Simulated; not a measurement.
The input:
Input:
```yaml
crystal:
  periodic: [false, false, false]
  atoms:
    - {symbol: O, position_ang: [0.07101639, -0.66456001, 0.19109071]}
    - {symbol: C, position_ang: [-0.06692834, 0.67303357, -0.09082657]}
    - {symbol: C, position_ang: [1.35818535, -1.19034893, 0.02589577]}
    - {symbol: C, position_ang: [-1.44549983, 1.21108447, -0.04695723]}
    - {symbol: H, position_ang: [0.68863969, 1.12953665, -0.71319426]}
    - {symbol: H, position_ang: [1.29299347, -2.25508650, 0.24458366]}
    - {symbol: H, position_ang: [1.71840718, -1.04941663, -1.00022698]}
    - {symbol: H, position_ang: [2.07110162, -0.72074430, 0.71400912]}
    - {symbol: H, position_ang: [-1.97038421, 1.09659057, -1.00448575]}
    - {symbol: H, position_ang: [-2.01653063, 0.67958044, 0.71033681]}
    - {symbol: H, position_ang: [-1.42690127, 2.27340509, 0.19157975]}
basis:
  gaussian:
    orbitals: def2-SVP
magnetization: {spin_polarized: true, initial_magnetization: 1}
correlation: {method: ccsd_t}
accuracy: high
```

Task: What does this run give for the T1 diagnostic, MP2 correlation energy, coupled-cluster correlation energy (without the perturbative part), SCF-reference <S^2>, number of basis functions?

Result: 
| Quantity | Result |
|---|---|
| T1 diagnostic | 0.014 |
| MP2 correlation energy | -0.5873 Eh |
| coupled-cluster correlation energy (without the perturbative part) | -0.6384 Eh |
| SCF-reference <S^2> | 0.761 |
| number of basis functions | 91 |

Task: Roughly what does it cost on one core?

Result: around 2.0 core-minutes (rough).
